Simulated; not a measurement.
Values are calculated unless marked as measured or tabulated.
Sg3+, 103 electrons, occupied as [Rn] 5f14 6d3. Code: a radial shooting solver on a logarithmic mesh with Libxc functionals. Model: non-relativistic Kohn-Sham, PBE, spin-polarised, spherical densities, point nucleus; open shells are filled with parallel spins first (spin-orbit coupling, left out, can overturn this in heavy ions); relativity is left out, which matters for an element this heavy. Some entries of the table are withheld. Estimate them.

| orbital | occ. | eigenvalue (Ry) | r(max) (bohr) |
|---|---|---|---|
| 1s down | 1 | -9910.689 | 0.009468 |
| 1s up | 1 | -9910.689 | 0.009468 |
| 2s up | 1 | -1770.570 | 0.05103 |
| 2s down | 1 | -1770.562 | 0.05103 |
| 2p up | 3 | -1721.252 | 0.03942 |
| 2p down | 3 | -1721.247 | 0.03942 |
| 3s up | 1 | -468.8556 | 0.1367 |
| 3s down | 1 | -468.8533 | 0.1367 |
| 3p up | 3 | -443.9508 | 0.1277 |
| 3p down | 3 | -443.9486 | 0.1277 |
| 3d up | 5 | -397.4000 | 0.09893 |
| 3d down | 5 | -397.3959 | 0.09893 |
| 4s up | 1 | -128.8031 | 0.2927 |
| 4s down | 1 | -128.7992 | 0.2927 |
| 4p up | 3 | -116.7231 | 0.2883 |
| 4p down | 3 | -116.7188 | 0.2883 |
| 4d up | 5 | -94.04544 | 0.2743 |
| 4d down | 5 | -94.04008 | 0.2743 |
| 4f up | 7 | -62.17420 | 0.2265 |
| 4f down | 7 | -62.16917 | 0.2265 |
| 5s up | 1 | -30.86975 | 0.5802 |
| 5s down | 1 | -30.86023 | 0.5802 |
| 5p up | 3 | -25.75740 | 0.5912 |
| 5p down | 3 | -25.74810 | 0.5913 |
| 5d up | 5 | -16.56022 | 0.6162 |
| 5d down | 5 | -16.55010 | 0.6163 |
| 6s up | 1 | -6.09384 | (1) |
| 6s down | 1 | -5.98285 | (2) |
| 5f up | 7 | -5.20331 | (3) |
| 5f down | 7 | -5.17929 | (4) |
| 6p up | 3 | -4.57443 | 1.313 |
| 6p down | 3 | -4.44366 | 1.304 |
| 6d up | 3 | -2.30929 | 1.631 |
| 6d down | 0 | -2.15302 | 1.617 |

Answer. 
(1) 6s up r(max) (bohr): 1.218
(2) 6s down r(max) (bohr): 1.212
(3) 5f up r(max) (bohr): 0.6803
(4) 5f down r(max) (bohr): 0.6801

The calculation behind this took 0.31 s (wall time) on one thread (processor not recorded).
